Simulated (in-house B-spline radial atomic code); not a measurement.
Successive ionisation energies of darmstadtium; each step leads to the configuration of the next row (after the last: [Kr] 4d10 4f14). NIST's values go from ground level to ground level; the uncertainty of those that are theory runs from under 0.1 % in few-electron ions to several per cent in heavy many-electron ones. Computed with a B-spline radial code for spherical atoms: non-relativistic Hartree-Fock, average of the configuration, point nuclei.

For ions that NIST doesn't list, the configuration is carried over from the isoelectronic series.

This level leaves out relativity, spin-orbit splitting included, which matters for heavy ions.

```csv
ion,configuration,ionisation energy (eV),tabulated value (eV),tabulated kind,computed minus tabulated (eV),highest orbital,largest mean radius (bohr)
Ds35+,[Xe] 4f14 5d7,1222.1,1208,tabulated theory,14.1,5d,0.55389
Ds36+,[Xe] 4f14 5d6,1263.2,1250,tabulated theory,13.2,5d,0.55062
Ds37+,[Xe] 4f14 5d5,1304.7,1290,tabulated theory,14.7,5d,0.5474
Ds38+,[Xe] 4f14 5d4,1346.5,1369,tabulated theory,-22.5,5d,0.54423
Ds39+,[Xe] 4f14 5d3,?,?,tabulated theory,?,?,?
Ds40+,[Xe] 4f14 5d2,1431.3,1457,tabulated theory,-25.7,5d,0.53803
Ds41+,[Xe] 4f14 5d1,1474.2,1500,tabulated theory,-25.8,5d,0.535
Ds42+,[Xe] 4f14,1667.4,-,-,-,5p,0.52439
Ds43+,[Kr] 4d10 4f14 5s2 5p5,1710.9,-,-,-,5p,0.52174
Ds44+,[Kr] 4d10 4f14 5s2 5p4,1754.8,-,-,-,5p,0.5194
Ds45+,[Kr] 4d10 4f14 5s2 5p3,1798.9,-,-,-,5p,0.5171
Ds46+,[Kr] 4d10 4f14 5s2 5p2,?,-,-,-,?,?
Ds47+,[Kr] 4d10 4f14 5s2 5p1,?,-,-,-,?,?
Ds48+,[Kr] 4d10 4f14 5s2,2008.2,-,-,-,5s,0.5074
Ds49+,[Kr] 4d10 4f14 5s1,2055.8,-,-,-,5s,0.50507
```

Q: Fill in the row of Ds39+.

A: ionisation energy (eV): 1388.7; tabulated value (eV): 1412; computed minus tabulated (eV): -23.3; highest orbital: 5d; largest mean radius (bohr): 0.54111.

Q: Fill in the row of Ds46+.

A: ionisation energy (eV): 1843.3; highest orbital: 5p; largest mean radius (bohr): 0.51483.

Q: Fill in the row of Ds47+.

A: ionisation energy (eV): 1888.0; highest orbital: 5p; largest mean radius (bohr): 0.51258.

Run times: 16 timed runs behind this took 0.06 to 0.12 s of wall time each (median 0.07 s), on one thread (processor not recorded).
